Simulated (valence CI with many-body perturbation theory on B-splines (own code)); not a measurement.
E1 transitions of Fl⁸²⁺

Method: configuration interaction combined with many-body perturbation theory (CI+MBPT): four valence electrons over a frozen Dirac-Fock core [Ar] 3d10, radial functions for each j: 11 s, 11 p, 10 d, 8 f, 5 g, 2 h, with the one-electron correlation potential Σ1 (screened to all orders), the two-electron term Σ2, the three-electron term Σ3, Breit, model QED; selected single and double excitations, second order for the rest, scaled by the run's own slope (own B-spline code, finite nucleus).

The last digits are not significant, and no measured levels were compared; by estimate large intervals hold to a few tenths of a per cent, small ones and those within an open d or f shell to about a per cent. Among the levels kept, up to 600 cm⁻¹ of a level comes from second order outside the variational space, and about a tenth of that is noise between levels of different J, which matters for small intervals. The list stops below the first excitations out of the core. The start configuration was taken from a lighter ion of the sequence.

Lines 1 to 50 of 600 in falling wavelength, among levels below 26833 × 10³ cm⁻¹, chosen from the strongest by gf and those to the six lowest levels. Wavelengths and rates use the calculated energies. Electric multipoles are in the length gauge with retardation, E1 and E2 with the static RPA response of the core. Weak lines are less certain than strong ones. Lines between different terms over intervals too small for the method are left out, as are lines whose strength nearly cancels. Where a level lies close to another of its J and parity, the split of strength between their lines is uncertain. The highest levels of a list are the least certain.

Levels are named by their leading jj configuration (3d3/2^4 stands for four electrons in 3d with j = 3/2), which in mixed levels can hold well under half, so a name can repeat and another be missing. Letters in brackets count levels of one name in rising energy.

```
λ vac (nm)                           Upper                           Lower   A (s⁻¹)  S (a.u.)
     11.90          (4s^2 4p1/2 5p1/2) J=1             (4s^2 4p1/2 5s) J=1  2.72e+10  6.79e-02
     11.66          (4s^2 4p1/2 5p1/2) J=1             (4s^2 4p1/2 5s) J=0  1.51e+10  3.54e-02
     10.37          (4s^2 4p1/2 5p1/2) J=0             (4s^2 4p1/2 5s) J=1  6.63e+10  3.65e-02
     7.038  (4s 4p1/2 4p3/2 4d3/2) J=3 [a]          (4s^2 4p3/2 4d3/2) J=2  1.43e+10  1.73e-02
     6.958          (4s 4p1/2 4d3/2^2) J=3              (4s^2 4d3/2^2) J=2  3.15e+10  3.67e-02
     6.827  (4s 4p1/2 4d3/2 4d5/2) J=4 [a]          (4s^2 4p3/2 4f5/2) J=3  1.10e+10  1.55e-02
     6.654  (4s 4p1/2 4p3/2 4f7/2) J=5 [a]          (4s^2 4p3/2 4f7/2) J=5  9.33e+09  1.49e-02
     6.541          (4s 4p1/2^2 4d3/2) J=2          (4s^2 4p1/2 4d3/2) J=1  3.40e+10  2.35e-02
     6.528      (4s 4p1/2 4p3/2 4d3/2) J=4          (4s^2 4p3/2 4d3/2) J=3  3.82e+10  4.71e-02
     6.512  (4s 4p1/2 4p3/2 4f5/2) J=4 [a]          (4s^2 4d3/2 4d5/2) J=3  1.24e+10  1.52e-02
     6.475      (4s 4p1/2 4d3/2 4d5/2) J=5      (4s^2 4p3/2 4f5/2) J=4 [a]  4.18e+10  6.16e-02
     6.473           (4p1/2^2 4d3/2^2) J=2      (4s 4p1/2 4d3/2^2) J=2 [b]  3.01e+10  2.01e-02
     6.425  (4s 4p1/2 4p3/2 4f5/2) J=4 [b]          (4s^2 4d3/2 4d5/2) J=3  1.31e+10  1.54e-02
     6.405       (4p1/2^2 4p3/2 4d3/2) J=3  (4s 4p1/2 4p3/2 4d3/2) J=2 [d]  2.46e+10  2.24e-02
     6.366      (4s 4p1/2 4p3/2 4f5/2) J=5      (4s^2 4p3/2 4f5/2) J=4 [b]  4.51e+10  6.32e-02
     6.273  (4s 4p1/2 4p3/2 4d5/2) J=4 [b]          (4s^2 4p3/2 4d5/2) J=3  1.38e+10  1.51e-02
     6.250  (4s 4p1/2 4d3/2 4d5/2) J=4 [b]      (4s^2 4p3/2 4f5/2) J=4 [a]  1.50e+10  1.63e-02
     6.182  (4s 4p1/2 4d3/2 4d5/2) J=4 [b]          (4s^2 4p3/2 4f5/2) J=3  1.86e+10  1.95e-02
     6.083      (4s 4p1/2 4p3/2 4f7/2) J=6          (4s^2 4p3/2 4f7/2) J=5  6.36e+10  9.19e-02
     6.080  (4s 4p1/2 4p3/2 4f5/2) J=3 [b]          (4s^2 4p3/2 4f5/2) J=2  2.60e+10  2.02e-02
     6.051      (4s 4p1/2 4p3/2 4d5/2) J=5          (4s^2 4p3/2 4d5/2) J=4  5.03e+10  6.05e-02
     6.051  (4s 4p1/2 4p3/2 4d3/2) J=2 [b]          (4s^2 4p3/2 4d3/2) J=2  3.88e+10  2.12e-02
     6.032  (4s 4p1/2 4d3/2 4d5/2) J=3 [b]          (4s^2 4p3/2 4f5/2) J=3  3.79e+10  2.87e-02
     6.025  (4s 4p1/2 4p3/2 4f7/2) J=4 [b]          (4s^2 4p3/2 4f7/2) J=4  1.46e+10  1.42e-02
     6.015  (4s 4p1/2 4p3/2 4f7/2) J=5 [b]          (4s^2 4p3/2 4f7/2) J=4  5.49e+10  6.48e-02
     5.972  (4s 4p1/2 4p3/2 4f7/2) J=4 [b]          (4s^2 4p3/2 4f7/2) J=3  4.40e+10  4.16e-02
     5.970  (4s 4p1/2 4p3/2 4f5/2) J=4 [a]      (4s^2 4p3/2 4f5/2) J=4 [a]  1.82e+10  1.72e-02
     5.947          (4s 4p1/2^2 4p3/2) J=2          (4s^2 4p1/2 4p3/2) J=2  4.54e+10  2.36e-02
     5.943          (4s 4p1/2 4p3/2^2) J=3              (4s^2 4p3/2^2) J=2  5.16e+10  3.74e-02
     5.941  (4s 4p1/2 4p3/2 4d5/2) J=4 [c]          (4s^2 4p3/2 4d5/2) J=3  3.93e+10  3.66e-02
     5.934          (4s 4p1/2^2 4f5/2) J=3          (4s^2 4p1/2 4f5/2) J=2  6.49e+10  4.69e-02
     5.916  (4s 4p1/2 4p3/2 4d3/2) J=3 [b]          (4s^2 4p3/2 4d3/2) J=2  2.73e+10  1.95e-02
     5.893       (4p1/2^2 4p3/2 4d5/2) J=4  (4s 4p1/2 4p3/2 4d5/2) J=3 [c]  3.73e+10  3.39e-02
     5.892          (4s 4p1/2^2 4d5/2) J=3          (4s^2 4p1/2 4d5/2) J=3  4.49e+10  3.18e-02
     5.876  (4s 4p1/2 4p3/2 4d3/2) J=2 [c]          (4s^2 4p3/2 4d3/2) J=1  2.95e+10  1.48e-02
     5.874      (4s 4p1/2 4p3/2 4f7/2) J=1          (4s^2 4p3/2 4f7/2) J=2  5.99e+10  1.80e-02
     5.856  (4s 4p1/2 4d3/2 4d5/2) J=3 [d]          (4s^2 4d3/2 4d5/2) J=3  4.51e+10  3.13e-02
     5.854  (4s 4p1/2 4p3/2 4f5/2) J=4 [c]      (4s^2 4p3/2 4f5/2) J=4 [b]  6.17e+10  5.49e-02
     5.852       (4p1/2^2 4p3/2 4d5/2) J=3  (4s 4p1/2 4p3/2 4d5/2) J=2 [d]  4.09e+10  2.83e-02
     5.848  (4s 4p1/2 4p3/2 4d3/2) J=1 [c]          (4s^2 4p3/2 4d3/2) J=1  6.13e+10  1.81e-02
     5.840  (4s 4p1/2 4p3/2 4d5/2) J=3 [b]          (4s^2 4p3/2 4d5/2) J=2  4.22e+10  2.91e-02
     5.837  (4s 4p1/2 4p3/2 4f5/2) J=3 [c]          (4s^2 4d3/2 4d5/2) J=2  4.16e+10  2.86e-02
     5.836  (4s 4p1/2 4p3/2 4f5/2) J=4 [b]          (4s^2 4p3/2 4f5/2) J=3  2.08e+10  1.84e-02
     5.835  (4s 4p1/2 4p3/2 4f7/2) J=3 [c]          (4s^2 4p3/2 4f7/2) J=3  4.42e+10  3.03e-02
     5.823       (4p1/2^2 4p3/2 4d3/2) J=2  (4s 4p1/2 4p3/2 4d3/2) J=3 [b]  3.68e+10  1.79e-02
     5.818          (4s 4p1/2^2 4d5/2) J=3          (4s^2 4p1/2 4d5/2) J=2  6.10e+10  4.15e-02
     5.798  (4s 4p1/2 4p3/2 4d3/2) J=3 [c]          (4s^2 4p3/2 4d3/2) J=3  6.59e+10  4.44e-02
     5.798          (4s 4p1/2^2 4f7/2) J=4          (4s^2 4p1/2 4f7/2) J=4  5.05e+10  4.37e-02
     5.796      (4s 4p1/2 4d3/2^2) J=2 [b]              (4s^2 4d3/2^2) J=2  4.76e+10  2.29e-02
     5.791           (4p1/2^2 4p3/2^2) J=2      (4s 4p1/2 4p3/2^2) J=2 [b]  4.38e+10  2.10e-02
```

The calculation behind this needed 1.7 min on one thread of Intel Xeon 6975P-C (Granite Rapids). The host was shared with other jobs, which can slow a run.
